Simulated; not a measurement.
Isoelectronic series with 2 electrons, each ion in its NIST ground configuration. All-electron calculation, scalar-relativistic Kohn-Sham, PBE, spin-polarised, spherical densities, finite nucleus; Fermi nuclear charge, rms radius of each element as measured or else 0.836 A^(1/3) + 0.57 fm. Program: a radial shooting solver on a logarithmic mesh with Libxc functionals. Total energies (hartree) and mean radii <r> (bohr):

ion	configuration	E (hartree)	1s
Ca18+	[He]	-389.47259	0.07602
Ni26+	[He]	-774.40605	0.05361
Kr34+	[He]	-1295.79897	0.04117
Ru42+	[He]	-1959.65569	0.03321
Te50+	[He]	-2774.12391	0.02764
Nd58+	[He]	-3750.0514	0.02350
Er66+	[He]	-4901.7176	0.02026
Os74+	[He]	-6248.2496	0.01765
Po82+	[He]	-7815.2577	0.01547
U90+	[He]	-9637.3406	0.01359
Fm98+	[He]	-11765.1692	0.01195
Hs106+	[He]	-14269.5078	0.01046

Timing: 12 timed runs behind this needed 0.03 to 0.04 s of wall time each (median 0.04 s), on one thread (processor not recorded).
